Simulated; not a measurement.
System: CH$_{4}$Si (charge 0, triplet). SMILES of the parent species: [SiH2]=C
Geometry: optimised at B3LYP-D3(BJ)/def2-TZVP.

Parts of the frozen-core correlation energy in cc-pVTZ (hartree). Frozen orbitals: 6; correlated occupied orbitals by spin: 7 and 5; virtual: 107 and 109.

| term | value |
|---|---|
| reference (HF) | -329.07106 |
| MP2 opposite-spin | (withheld) |
| MP2 same-spin | (withheld) |
| CCSD correlation | -0.28770 |
| (T) | (withheld) |
| T1 diagnostic | 0.015 |
| largest doubles amplitude | 0.024 |
| <S^2> of the reference | 2.013 |

Task: What belongs in the gaps?

Result: 
- MP2 opposite-spin, value: -0.20346
- MP2 same-spin, value: -0.04703
- (T), value: -0.00944
